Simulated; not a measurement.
Reactions of CH7BClNSi, SMILES `CB(N)[SiH2]Cl`.

Isolated molecules relaxed with PBE0-D4/def2-TZVP; ΔE leaves out vibrations. CBS: MP2 limit from def2 TZ/QZ plus the TZ coupled-cluster correction, frozen cores. This one scheme is used for every species. Functionals use def2-TZVPP. def2 core potentials past Kr. For Br, In, Se outer-core shells are correlated without core-valence functions, which leaves a few kJ/mol of doubt a bond. Scalar relativity is left out up to krypton. Each species was taken in one conformer, which may not be the lowest.

| reaction | ωB97X-V (kJ/mol) | PBE-D4 (kJ/mol) | CCSD(T)/CBS(def2) (kJ/mol) |
| --- | --- | --- | --- |
| `CB(N)[SiH2]Cl` + `C[SiH2]N` → `C[SiH2]N[SiH2]Cl` + `CBN` | -89 | -76 | -92 |
| `CB(N)[SiH2]Cl` + `C=CC=[Se]` → `CB(N)C=[Se]` + `C=C[SiH2]Cl` | -34 | -19 | -39 |
| `CB(N)[SiH2]Cl` + CH₃NH₂ → `CNB(C)N` + `[SiH3]Cl` | -101 | -89 | -102 |
| `CB(N)[SiH2]Cl` + `CO[SiH](F)S` → `CO[SiH](F)S[SiH2]Cl` + `CBN` | -81 | -78 | -85 |
| `CB(N)[SiH2]Cl` + `C=C(O)Br` → `C=C(Br)OC` + `NB[SiH2]Cl` | 83 | 87 | 86 |
| `CB(N)[SiH2]Cl` + `C[Si](O)(O)F` → `CBN` + `O[Si](O)(F)C[SiH2]Cl` | -30 | -21 | -31 |
| `CB(N)[SiH2]Cl` + `C[O][In]([F])[Cl]` → `NB(F)[SiH2]Cl` + `C[O][In]([CH3])[Cl]` | -83 | -82 | -86 |
| `CB(N)[SiH2]Cl` + `C=CNC` → `C=CN(C)[SiH2]Cl` + `CBN` | -83 | -70 | -90 |
| `CB(N)[SiH2]Cl` + `B[SiH2][SiH3]` → `CB(N)[SiH2][SiH3]` + `B[SiH2]Cl` | 4 | 8 | 5 |
| `CB(N)[SiH2]Cl` + `C=[CH][AlH][Cl]` → `CB(N)Cl` + `C=[CH][AlH][SiH2]Cl` | 62 | 54 | 64 |

Largest T1 diagnostic: 0.018, for `C=CC=[Se]`.

Wall times of runs on species here (5 to 15 atoms): PBE-D4/def2-TZVPP single point (28 runs), 1.1 to 7 s each on 2 to 4 threads, plus one NVIDIA H100 GPU for 2 of the runs; PBE0-D4/def2-TZVP vibrational analysis (18 runs), 13 s to 4.1 min each on 2 to 4 threads, plus one NVIDIA H100 GPU for 2 of the runs. They ran on various AMD EPYC, Arm Neoverse and Intel Xeon processors (where recorded). Some hosts and some GPUs were shared with other jobs. The program was a development build.
